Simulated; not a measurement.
Ionisation ladder of indium, from In I to In XXII. Each ion is in the ground configuration listed by NIST, and IE = E(next ion) - E(this ion). All-electron calculation, scalar-relativistic Kohn-Sham, BLYP, spin-polarised, spherical densities, finite nucleus; open shells are filled with parallel spins first (spin-orbit coupling, left out, can overturn this in heavy ions); Fermi nuclear charge, rms radius 4.6156 fm. Program: a radial shooting solver on a logarithmic mesh with Libxc functionals.

| species | configuration | IE, Delta-SCF (eV) | -e(HOMO) (eV) | HOMO | <r> HOMO (bohr) | IE, NIST (eV) | kind | error (eV) |
|---|---|---|---|---|---|---|---|---|
| In I | [Kr] 4d10 5s2 5p1 | 5.460 | 2.626 | 5p up | 3.71 | 5.786 | exp. | -0.326 |
| In II | [Kr] 4d10 5s2 | 19.116 | 14.954 | 5s | 2.49 | 18.870 | exp. | +0.245 |
| In III | [Kr] 4d10 5s1 | 28.741 | 24.196 | 5s up | 2.34 | 28.044 | exp. | +0.697 |
| In IV | [Kr] 4d10 | 56.031 | 47.758 | 4d | 1.15 | 55.45 | exp. | +0.581 |
| In V | [Kr] 4d9 | 73.324 | 64.513 | 4d down | 1.11 | 69 | semi-emp. | +4.024 |
| In VI | [Kr] 4d8 | 91.607 | 82.326 | 4d down | 1.08 | 90 | theory | +1.607 |
| In VII | [Kr] 4d7 | 110.77 | 101.07 | 4d down | 1.05 | 109 | theory | +1.8 |
| In VIII | [Kr] 4d6 | 130.73 | 120.65 | 4d down | 1.02 | 130 | theory | +0.6 |
| In IX | [Kr] 4d5 | 157.33 | 146.51 | 4d up | 0.986 | 156 | theory | +1.3 |
| In X | [Kr] 4d4 | 179.51 | 168.34 | 4d up | 0.963 | 178 | theory | +1.5 |
| In XI | [Kr] 4d3 | 202.36 | 190.87 | 4d up | 0.942 | 201 | theory | +1.4 |
| In XII | [Kr] 4d2 | 225.83 | 214.04 | 4d up | 0.922 | 226 | theory | -0.2 |
| In XIII | [Kr] 4d1 | 249.83 | 237.79 | 4d up | 0.904 | 249 | theory | +0.8 |
| In XIV | [Kr] | 344.68 | 331.68 | 4p | 0.823 | 341 | theory | +3.7 |
| In XV | [Ar] 3d10 4s2 4p5 | 371.00 | 357.93 | 4p down | 0.812 | 368 | theory | +3.0 |
| In XVI | [Ar] 3d10 4s2 4p4 | 397.42 | 384.31 | 4p down | 0.802 | 396 | theory | +1.4 |
| In XVII | [Ar] 3d10 4s2 4p3 | 431.86 | 418.01 | 4p up | 0.790 | 425 | theory | +6.9 |
| In XVIII | [Ar] 3d10 4s2 4p2 | 459.89 | 445.99 | 4p up | 0.781 | 462 | theory | -2.1 |
| In XIX | [Ar] 3d10 4s2 4p1 | 487.80 | 474.04 | 4p up | 0.772 | 497.1 | semi-emp. | -9.3 |
| In XX | [Ar] 3d10 4s2 | 564.68 | 550.77 | 4s | 0.739 | 560 | theory | +4.7 |
| In XXI | [Ar] 3d10 4s1 | 597.49 | 583.08 | 4s up | 0.731 | 593.4 | semi-emp. | +4.1 |
| In XXII | [Ar] 3d10 | 1046.6 | 1013.3 | 3d | 0.314 | 1043 | theory | +3.6 |

Reference values: NIST Atomic Spectra Database (exp. = measured, semi-emp. = semi-empirical, theory = theoretical value adopted there). Errors are taken from the NIST values before rounding. The ionisation energy per charge of the ion left behind rises most, in proportion, at In II ([Kr] 4d10 5s2), from 5.460 to 9.558 eV. Against the entries that are not theoretical the mean signed error is +0.5 % and the largest +5.8 %. Open shells are spherical and high-spin; term and fine-structure splittings are not resolved. Spin-orbit splitting is averaged out at the scalar-relativistic level.

Time and hardware: 23 timed runs behind this took 0.13 to 0.23 s of wall time each (median 0.18 s), on one thread (processor not recorded).
